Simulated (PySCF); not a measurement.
# NQR parameters of SMILES [H][Mo-]1234(<-[N]#[O+])(<-[N]#[O+])<-[cH]5[cH]->1[cH]->2[cH-]->3[cH]->45, C$_{5}$H$_{6}$MoN$_{2}$O$_{2}$

Geometry:
| atom | x (Å) | y (Å) | z (Å) |
| --- | --- | --- | --- |
| Mo1 | 0.019 | 0.034 | -0.871 |
| C2 | -1.280 | 0.062 | 1.119 |
| C3 | -0.247 | 1.036 | 1.244 |
| C4 | 1.000 | 0.355 | 1.246 |
| C5 | 0.739 | -1.040 | 1.122 |
| C6 | -0.668 | -1.217 | 1.042 |
| H7 | -2.351 | 0.260 | 1.094 |
| H8 | -0.391 | 2.111 | 1.337 |
| H9 | 1.982 | 0.817 | 1.341 |
| H10 | 1.484 | -1.834 | 1.099 |
| H11 | -1.188 | -2.168 | 0.947 |
| N12 | 1.458 | -0.085 | -1.965 |
| O13 | 2.429 | -0.151 | -2.599 |
| N14 | -0.861 | 1.174 | -1.972 |
| O15 | -1.441 | 1.954 | -2.607 |
| H16 | -0.718 | -1.340 | -1.512 |

Method: field gradients with picture change at PBE0/pcSseg-1 (x2c-TZVPall-2c with s functions decontracted on Mo), two-component X2C with spin–orbit coupling (screened-nuclear two-electron part), no solvent, Gaussian nuclear model, PBE0-D3(BJ)/def2-SVP geometry; PySCF integrals, density fitting.

Quadrupole moments (barn): 95Mo -0.022, 17O -0.02558, 14N 0.02044. Density functionals give field gradients at transition metals only roughly, most of all for d10 centres.

Question: Give Vzz, the asymmetry η and eQq/h.

Answer: 
| nucleus | atoms | Vzz (au) | η | eQq/h (MHz) |
| --- | --- | --- | --- | --- |
| 95Mo | Mo1 | 0.326 | 0.50 | -1.69 |
| 17O | O13/O15 | -1.434 | 0.42 | 8.62 |
| 14N | N12/N14 | 0.613 | 0.16 | 2.94 |

Question: What do the heavy atoms' gradients become without picture change?

Answer: 
```tsv
atoms	with picture change	without
Mo1	0.326	0.282
```

Vzz in au. Without picture change the untransformed operator acts on decoupled orbitals, whose amplitude near the nucleus is too large, though p and d parts of opposite sign can make the total fall.

Cost: the PySCF run behind this (16 atoms in its input) took 9.1 min on one thread of Arm Neoverse V2, with a peak memory of 1.9 GiB. The host was shared with other jobs.
